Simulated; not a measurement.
# Molecular dynamics of BCl2FH

Input:

```yaml
crystal:
  periodic: [false, false, false]
  atoms:
    - { symbol: B, position_ang: [0.0, 0.0, -0.107455] }
    - { symbol: F, position_ang: [0.0, 0.0, 1.671948] }
    - { symbol: Cl, position_ang: [1.521797, 0.0, -0.928374] }
    - { symbol: Cl, position_ang: [-1.521797, 0.0, -0.928373] }
    - { symbol: H, position_ang: [0.0, 0.0, 2.792253] }
magnetization:
  spin_polarized: true
  initial_magnetization: 1
basis:
  gaussian: { orbitals: def2-SVP }
hamiltonian:
  xc: pbe0
md:
  timestep: 0.5
  n_steps: 200
  ensemble: nve
  temperature: 100.0
  initial_velocities: maxwell_boltzmann
  seed: 3006
```

Command:

```bash
$ dft run input.yaml --threads 2 --pin off --max-ram 3072MiB --backend cpu --events-out ev --progress --plain --runs-dir out
```

It starts at the highest image of a converged band. Of that band: Neighbouring images differ by up to 2.5 eV, so the band resolves the path poorly. A vibrational analysis at the climbing image gives 2 clearly imaginary modes (1395i, 583i cm⁻¹): a point of higher order. A lower path may pass nearby, or the ends, which weren't checked, may share the extra mode.

Output, in part (one step line in 4, the closing report, with atoms numbered from 0):

```
md step     0: t =     0.00 fs  T =   100.0 K  F+E_penalty+E_count = -28431.12607266 eV  E_kin = 0.038778 eV  conserved = -28431.08729466 eV  (43 SCF iters)
md step     4: t =     2.00 fs  T =   100.2 K  F+E_penalty+E_count = -28431.12615701 eV  E_kin = 0.038867 eV  conserved = -28431.08728987 eV  (34 SCF iters)
md step     8: t =     4.00 fs  T =   104.4 K  F+E_penalty+E_count = -28431.12776280 eV  E_kin = 0.040493 eV  conserved = -28431.08726997 eV  (34 SCF iters)
md step    12: t =     6.00 fs  T =   126.9 K  F+E_penalty+E_count = -28431.13642078 eV  E_kin = 0.049206 eV  conserved = -28431.08721491 eV  (32 SCF iters)
md step    16: t =     8.00 fs  T =   207.9 K  F+E_penalty+E_count = -28431.16768698 eV  E_kin = 0.080630 eV  conserved = -28431.08705691 eV  (31 SCF iters)
md step    20: t =    10.00 fs  T =   461.1 K  F+E_penalty+E_count = -28431.26549514 eV  E_kin = 0.178825 eV  conserved = -28431.08667047 eV  (37 SCF iters)
md step    24: t =    12.00 fs  T =  1141.6 K  F+E_penalty+E_count = -28431.52905654 eV  E_kin = 0.442697 eV  conserved = -28431.08635998 eV  (35 SCF iters)
md step    28: t =    14.00 fs  T =  2462.0 K  F+E_penalty+E_count = -28432.04174319 eV  E_kin = 0.954710 eV  conserved = -28431.08703274 eV  (34 SCF iters)
md step    32: t =    16.00 fs  T =  4173.1 K  F+E_penalty+E_count = -28432.70610245 eV  E_kin = 1.618232 eV  conserved = -28431.08787014 eV  (33 SCF iters)
md step    36: t =    18.00 fs  T =  5785.6 K  F+E_penalty+E_count = -28433.33257150 eV  E_kin = 2.243550 eV  conserved = -28431.08902141 eV  (32 SCF iters)
md step    40: t =    20.00 fs  T =  6577.9 K  F+E_penalty+E_count = -28433.64215892 eV  E_kin = 2.550778 eV  conserved = -28431.09138073 eV  (31 SCF iters)
md step    44: t =    22.00 fs  T =  5479.6 K  F+E_penalty+E_count = -28433.21653042 eV  E_kin = 2.124866 eV  conserved = -28431.09166447 eV  (29 SCF iters)
md step    48: t =    24.00 fs  T =  3381.4 K  F+E_penalty+E_count = -28432.39492782 eV  E_kin = 1.311248 eV  conserved = -28431.08367975 eV  (31 SCF iters)
md step    52: t =    26.00 fs  T =  4358.7 K  F+E_penalty+E_count = -28432.77784089 eV  E_kin = 1.690220 eV  conserved = -28431.08762063 eV  (32 SCF iters)
md step    56: t =    28.00 fs  T =  6611.5 K  F+E_penalty+E_count = -28433.65684448 eV  E_kin = 2.563792 eV  conserved = -28431.09305264 eV  (34 SCF iters)
md step    60: t =    30.00 fs  T =  6630.5 K  F+E_penalty+E_count = -28433.66173937 eV  E_kin = 2.571181 eV  conserved = -28431.09055866 eV  (61 SCF iters)
md step    64: t =    32.00 fs  T =  5108.0 K  F+E_penalty+E_count = -28433.06873306 eV  E_kin = 1.980784 eV  conserved = -28431.08794872 eV  (42 SCF iters)
md step    68: t =    34.00 fs  T =  3501.6 K  F+E_penalty+E_count = -28432.44450284 eV  E_kin = 1.357843 eV  conserved = -28431.08665980 eV  (41 SCF iters)
md step    72: t =    36.00 fs  T =  2636.5 K  F+E_penalty+E_count = -28432.10866135 eV  E_kin = 1.022393 eV  conserved = -28431.08626838 eV  (27 SCF iters)
md step    76: t =    38.00 fs  T =  2782.6 K  F+E_penalty+E_count = -28432.16544990 eV  E_kin = 1.079028 eV  conserved = -28431.08642227 eV  (26 SCF iters)
md step    80: t =    40.00 fs  T =  3843.4 K  F+E_penalty+E_count = -28432.57742908 eV  E_kin = 1.490408 eV  conserved = -28431.08702090 eV  (31 SCF iters)
md step    84: t =    42.00 fs  T =  5418.0 K  F+E_penalty+E_count = -28433.18924418 eV  E_kin = 2.100985 eV  conserved = -28431.08825874 eV  (31 SCF iters)
md step    88: t =    44.00 fs  T =  6709.5 K  F+E_penalty+E_count = -28433.69233246 eV  E_kin = 2.601815 eV  conserved = -28431.09051731 eV  (30 SCF iters)
md step    92: t =    46.00 fs  T =  6461.6 K  F+E_penalty+E_count = -28433.59812976 eV  E_kin = 2.505673 eV  conserved = -28431.09245682 eV  (30 SCF iters)
md step    96: t =    48.00 fs  T =  4273.4 K  F+E_penalty+E_count = -28432.74419656 eV  E_kin = 1.657155 eV  conserved = -28431.08704135 eV  (30 SCF iters)
md step   100: t =    50.00 fs  T =  3512.5 K  F+E_penalty+E_count = -28432.44627561 eV  E_kin = 1.362062 eV  conserved = -28431.08421389 eV  (31 SCF iters)
md step   104: t =    52.00 fs  T =  5468.7 K  F+E_penalty+E_count = -28433.21202634 eV  E_kin = 2.120634 eV  conserved = -28431.09139258 eV  (31 SCF iters)
md step   108: t =    54.00 fs  T =  6405.4 K  F+E_penalty+E_count = -28433.57473630 eV  E_kin = 2.483872 eV  conserved = -28431.09086443 eV  (30 SCF iters)
md step   112: t =    56.00 fs  T =  5687.7 K  F+E_penalty+E_count = -28433.29407883 eV  E_kin = 2.205593 eV  conserved = -28431.08848568 eV  (32 SCF iters)
md step   116: t =    58.00 fs  T =  4420.2 K  F+E_penalty+E_count = -28432.80138752 eV  E_kin = 1.714066 eV  conserved = -28431.08732177 eV  (29 SCF iters)
md step   120: t =    60.00 fs  T =  3292.2 K  F+E_penalty+E_count = -28432.36358721 eV  E_kin = 1.276656 eV  conserved = -28431.08693079 eV  (32 SCF iters)
md step   124: t =    62.00 fs  T =  2560.4 K  F+E_penalty+E_count = -28432.07970422 eV  E_kin = 0.992873 eV  conserved = -28431.08683108 eV  (26 SCF iters)
md step   128: t =    64.00 fs  T =  2296.2 K  F+E_penalty+E_count = -28431.97724826 eV  E_kin = 0.890418 eV  conserved = -28431.08682991 eV  (26 SCF iters)
md step   132: t =    66.00 fs  T =  2506.9 K  F+E_penalty+E_count = -28432.05897548 eV  E_kin = 0.972117 eV  conserved = -28431.08685858 eV  (27 SCF iters)
md step   136: t =    68.00 fs  T =  3167.0 K  F+E_penalty+E_count = -28432.31509760 eV  E_kin = 1.228112 eV  conserved = -28431.08698589 eV  (32 SCF iters)
md step   140: t =    70.00 fs  T =  4187.8 K  F+E_penalty+E_count = -28432.71134513 eV  E_kin = 1.623949 eV  conserved = -28431.08739584 eV  (32 SCF iters)
md step   144: t =    72.00 fs  T =  5303.5 K  F+E_penalty+E_count = -28433.14511692 eV  E_kin = 2.056596 eV  conserved = -28431.08852097 eV  (31 SCF iters)
md step   148: t =    74.00 fs  T =  5856.2 K  F+E_penalty+E_count = -28433.36157432 eV  E_kin = 2.270918 eV  conserved = -28431.09065600 eV  (31 SCF iters)
md step   152: t =    76.00 fs  T =  4883.0 K  F+E_penalty+E_count = -28432.98432269 eV  E_kin = 1.893523 eV  conserved = -28431.09079943 eV  (30 SCF iters)
md step   156: t =    78.00 fs  T =  3121.3 K  F+E_penalty+E_count = -28432.29474013 eV  E_kin = 1.210397 eV  conserved = -28431.08434343 eV  (29 SCF iters)
md step   160: t =    80.00 fs  T =  3934.9 K  F+E_penalty+E_count = -28432.61276472 eV  E_kin = 1.525866 eV  conserved = -28431.08689910 eV  (31 SCF iters)
md step   164: t =    82.00 fs  T =  6147.2 K  F+E_penalty+E_count = -28433.47555408 eV  E_kin = 2.383776 eV  conserved = -28431.09177853 eV  (30 SCF iters)
md step   168: t =    84.00 fs  T =  6717.2 K  F+E_penalty+E_count = -28433.69507918 eV  E_kin = 2.604798 eV  conserved = -28431.09028099 eV  (30 SCF iters)
md step   172: t =    86.00 fs  T =  5850.4 K  F+E_penalty+E_count = -28433.35709600 eV  E_kin = 2.268682 eV  conserved = -28431.08841386 eV  (32 SCF iters)
md step   176: t =    88.00 fs  T =  4545.6 K  F+E_penalty+E_count = -28432.85014413 eV  E_kin = 1.762698 eV  conserved = -28431.08744574 eV  (29 SCF iters)
md step   180: t =    90.00 fs  T =  3432.7 K  F+E_penalty+E_count = -28432.41803952 eV  E_kin = 1.331120 eV  conserved = -28431.08691937 eV  (32 SCF iters)
md step   184: t =    92.00 fs  T =  2872.6 K  F+E_penalty+E_count = -28432.20051714 eV  E_kin = 1.113942 eV  conserved = -28431.08657469 eV  (26 SCF iters)
md step   188: t =    94.00 fs  T =  3093.9 K  F+E_penalty+E_count = -28432.28621051 eV  E_kin = 1.199753 eV  conserved = -28431.08645786 eV  (32 SCF iters)
md step   192: t =    96.00 fs  T =  4155.1 K  F+E_penalty+E_count = -28432.69822916 eV  E_kin = 1.611281 eV  conserved = -28431.08694812 eV  (32 SCF iters)
md step   196: t =    98.00 fs  T =  5717.8 K  F+E_penalty+E_count = -28433.30599648 eV  E_kin = 2.217233 eV  conserved = -28431.08876372 eV  (28 SCF iters)
md step   200: t =   100.00 fs  T =  6672.1 K  F+E_penalty+E_count = -28433.67968088 eV  E_kin = 2.587313 eV  conserved = -28431.09236772 eV  (28 SCF iters)
Total energy: -28433.67971610 eV, -1044.9184565263 hartree
Atom 0 at     0.022312    -0.077749    -0.150164 Å, force     0.004558     0.314961     0.602351 eV/Å
Atom 1 at     0.045313    -0.109798     1.138314 Å, force     0.022520    -0.247510     1.639392 eV/Å
Atom 2 at     1.490921     0.017481    -0.959616 Å, force     1.754345    -0.033176    -1.157365 eV/Å
Atom 3 at    -1.473644     0.017390    -0.908704 Å, force    -1.781418    -0.034283    -1.084377 eV/Å
Atom 4 at    -1.700944     1.676856    13.715003 Å, force    -0.000004     0.000009    -0.000000 eV/Å
Dipole moment:    -0.001426    -0.016213    -0.079759 e Å
```

All steps were run. The conserved energy stayed within 1.2 meV per atom of its start (net change -1 meV per atom), so the integration is sound. The kinetic energy rose, since the run started high on the potential surface and went downhill. It ends in pieces (BCl2F + H), so much of that is their flight and rotation, not heat. A run of 0.1 ps of so small a system gives no equilibrium averages.

Between its relaxed ends the band would form F2–H5 and break B1–F2. These pairs go: F2–H5 1.12 → 12.82 Å, B1–F2 1.78 → 1.29 Å. In the last frame they stand as before the step (other bonds may differ from the relaxed reactants and products). It ends as BCl2F + H. Pairs count as bonded within 1.25 times the sum of covalent radii (0.12 Å more for H–H).

Last frame:

```xyz
5
Properties=species:S:1:pos:R:3
B 0.022 -0.078 -0.150
F 0.045 -0.110 1.138
Cl 1.491 0.018 -0.960
Cl -1.474 0.017 -0.909
H -1.701 1.677 13.715
```

Run time: 5.7 min on 2 threads of Arm Neoverse V1, with other jobs on the host, peak memory 0.18 GiB.
